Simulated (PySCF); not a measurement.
C₆H₃N.
Atom-mapped SMILES: `[CH:1]#[C:2][CH2:3][C:4]#[C:5][C:6]#[N:7]` (hydrogens: H8 on C1; H9, H10 on C3)

All values: B3LYP/def2-SVPD (PySCF, non-relativistic), on one gas-phase PBE0-D3(BJ)/def2-SVP geometry that isn't relaxed in the solvent. The solvent is an IEF-PCM continuum (van der Waals radii × 1.2). The model holds no explicit solvent molecules, cavitation or dispersion.

Gas phase at B3LYP/def2-SVPD: HOMO -8.11 eV, LUMO -1.68 eV, dipole 4.85 D.

Q: What does the continuum do to the energy, the frontier levels and the dipole at B3LYP/def2-SVPD in cyclohexane and chloroform?

A: 
```tsv
solvent	ε	E(solvent) − E(gas) (kJ/mol)	polarisation term (kJ/mol)	distortion of the solute (kJ/mol)	HOMO (eV)	LUMO (eV)	dipole (D)
cyclohexane	2.017	-11.92	-13.07	1.15	-8.01	-1.68	5.50
chloroform	4.711	-21.68	-25.48	3.80	-7.94	-1.69	6.02
```

The first energy column is the sum of the next two and covers electrostatics alone. The atom shares or the degeneracy of the HOMO differ from the gas phase in chloroform, so that column needn't follow one orbital. From cyclohexane to chloroform the lowering changes by a factor 1.82, Onsager's factor (ε − 1)/(2ε + 1) by 1.76 and ε itself by 2.3.

Q: Which radius a makes the point-dipole formula ΔE = −[(ε − 1)/(2ε + 1)]·μ²/a³ give the value in chloroform, with the gas-phase dipole?

A: μ = 1.909 au and |ΔE| = 0.00826 Eh give a = 2.86 Å; the farthest nucleus lies 4.31 Å from the centroid of the nuclei, so such a sphere wouldn't even hold the nuclei. The formula assumes a rigid point dipole at the centre of a sphere.

Q: How does the static polarisability (B3LYP/def2-SVPD, frozen core, with the continuum's full static response) change?

A: 
| medium | isotropic (au) | principal values (au) | ⟨r²⟩ of the electrons (bohr²) |
| --- | --- | --- | --- |
| gas | 77.3 | 46.3, 61.9, 123.6 | 1115.4 |
| cyclohexane | 86.4 | 51.1, 69.0, 139.2 | 1116.4 |
| chloroform | 94.5 | 56.1, 75.7, 151.8 | 1117.2 |

The isotropic value in chloroform is 1.22 times the gas-phase one; no cavity-field correction is applied. ⟨r²⟩ is taken about the centre of nuclear charge.

Rough CPU time on one thread of a shared machine: about 19 s. This is the whole response run at B3LYP/def2-SVPD in chloroform, SCF included.

Time and hardware: 3 timed runs behind this (TDDFT B3LYP/def2-SVPD; inputs of 10 atoms) took 19 to 24 s of wall time each, on one thread (processor not recorded).
